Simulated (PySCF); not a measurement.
This PySCF input asks for the NMR shieldings of `C1C([SiH3])=[C](C#N)[GeH2][CH]=C1`, C6H9GeNSi; the geometry comes from GFN2-xTB.

```python
import basis_set_exchange as bse
import numpy as np
from pyscf import gto, dft
from pyscf.prop import nmr

atoms = """
N     1.825961    2.863545   -1.027764
C     1.141209    1.969547   -0.796228
C     0.251472    0.918961   -0.542668
C     0.675948   -0.272782   -0.085667
Si    2.526075   -0.573927    0.218765
C    -0.304416   -1.388547    0.171625
C    -1.529782   -0.998049    0.950837
C    -2.273203    0.067084    0.677311
Ge   -1.674636    1.252113   -0.739103
H     2.670493   -1.959681    0.673592
H     2.981741    0.349567    1.255210
H     3.247244   -0.374088   -1.035774
H    -0.631803   -1.761579   -0.806850
H     0.200746   -2.211884    0.678704
H    -1.784046   -1.659301    1.770718
H    -3.133325    0.295851    1.289455
H    -2.138883    0.798597   -2.097819
H    -2.059554    2.690890   -0.566000
"""
names = dict.fromkeys(["N", "C", "Si", "Ge", "H"], "pcSseg-1")
basis = {el: gto.basis.parse(bse.get_basis(n, elements=[el], fmt="nwchem")) for el, n in names.items()}
mol = gto.M(atom=atoms, basis=basis, charge=0, verbose=0)
mf = dft.RKS(mol, xc="PBE0")
mf.grids.level = 2
mf.grids.alignment = dft.numint.BLKSIZE   # the property module wants whole blocks of grid points
mf.conv_tol = 1e-9
mf.kernel()

calc = nmr.RKS(mf)   # GIAO
C = mf.mo_coeff
Co = C[:, mf.mo_occ > 0]
resp = mf.gen_response(singlet=True, hermi=2)
def vind(x):   # induced exchange potential for any number of trial vectors
    d = np.einsum("pi,xij,qj->xpq", C, 2 * x.reshape(-1, C.shape[1], Co.shape[1]), Co, optimize=True)
    return np.einsum("xpq,pi,qj->xij", resp(d - d.transpose(0, 2, 1)), C, Co, optimize=True).ravel()
mo1, _ = nmr.rhf.solve_mo1(calc, with_cphf=vind)
sigma = calc.kernel(mo1)
for i, s in enumerate(sigma):   # ppm
    print("%2d %-2s %9.2f" % (i, mol.atom_pure_symbol(i), np.trace(s) / 3))
```

Q: What does it print?

A: 
```
 0 N     -64.61
 1 C      63.15
 2 C      55.34
 3 C       4.75
 4 Si    416.82
 5 C     144.49
 6 C      32.80
 7 C      53.75
 8 Ge   1534.44
 9 H      27.71
10 H      27.11
11 H      27.04
12 H      28.94
13 H      27.87
14 H      24.33
15 H      25.11
16 H      27.36
17 H      27.12
```

These numbers come from an equivalent density-fitted implementation of the same equations, which agrees with the script to about 0.01 ppm for H and up to a few tenths of a ppm for heavy atoms, so last digits may differ.

Relativistic effects, spin–orbit coupling among them, are left out; they matter for Ge and for the light atoms bonded to it.

Size and cost of the density-fitted run: 229 basis functions, 81 s wall time on 1 thread of an Arm Neoverse V1, shared host; peak memory 1.1 GiB.
